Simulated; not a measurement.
Species: the bohrium ion Bh2+. Configuration: [Rn] 5f14 6d4 7s1. Method: scalar-relativistic Kohn-Sham, LB94 model potential, spin-polarised, spherical densities, finite nucleus; open shells are filled with parallel spins first (spin-orbit coupling, left out, can overturn this in heavy ions); Fermi nuclear charge, rms radius 5.97 fm (estimated from 0.836 A^(1/3) + 0.57 fm); computed with a radial shooting solver on a logarithmic mesh with Libxc functionals.

Normalised radial functions P(r) = r R(r), r in bohr:

```
   r/bohr * 6p down (the largest magnitude, 0.922, reaches the edge; | marks zero)
0.0008711                             *
 0.001385                             *
 0.002203                             *
 0.003504                             |*
 0.005573                             | *
 0.008864                             |  *
   0.0141                             |    *
  0.02242                             |     *
  0.03537                             |   *
  0.05626                          *  |
  0.08948                     *       |
   0.1423                             |*
   0.2263                             |          *
     0.36                    *        |
   0.5725                  *          |
   0.9105                             |                      *
    1.448                             |                          *
    2.303                             |        *
    3.634                             |*
    5.779                             *
```

6p down: eigenvalue -70.552 eV, 4 radial nodes at r = 0.0483, 0.137, 0.308, 0.669 bohr, <r> = 1.31 bohr, 90 % of the charge inside 1.88 bohr.

Run time: the calculation behind this took 0.47 s of wall time on one thread (processor not recorded).
